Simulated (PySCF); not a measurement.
## Finite-field polarisability of Bi²⁺ (bismuth, charge +2)

[Xe] 4f14 5d10 6s2 6p1, 2P determinant. All numbers are calculated (PySCF 2.14, a scalar-relativistic core potential, in aug-cc-pVTZ-PP with ECP60MDF (6s5p4d2f, 55 functions)). Frozen: 5s2 5p6 5d10. Energy changes in a uniform field (μhartree):

| axis | F (au) | HF | MP2 | CCSD | CCSD(T) |
| --- | --- | --- | --- | --- | --- |
| x | 0.0035 | -99.399 | -98.737 | -98.547 | -98.554 |
| x | 0.007 | -397.650 | -395.005 | -394.246 | -394.272 |
| y | 0.0033 | -100.592 | -100.384 | -100.504 | -100.526 |
| y | 0.0066 | -402.552 | -401.720 | -402.199 | -402.289 |

By symmetry the remaining axis equals x.

(1) Derive α along x at CCSD(T) from the two fields.

(2) And the mean polarisability at each level?

Spin-orbit coupling, absent here, splits the open shell strongly.

## Answers

(1) With ΔE = −αF²/2 − γF⁴/24, α = −(16 ΔE(F) − ΔE(2F))/(6F²) = 16.09 bohr³.

(2) The components xx, yy, zz at CCSD(T) are 16.09, 18.46, 16.09, the third axis being equal by symmetry to one of the two computed. Means: HF 16.98, MP2 16.89, CCSD 16.88, CCSD(T) 16.88 bohr³.
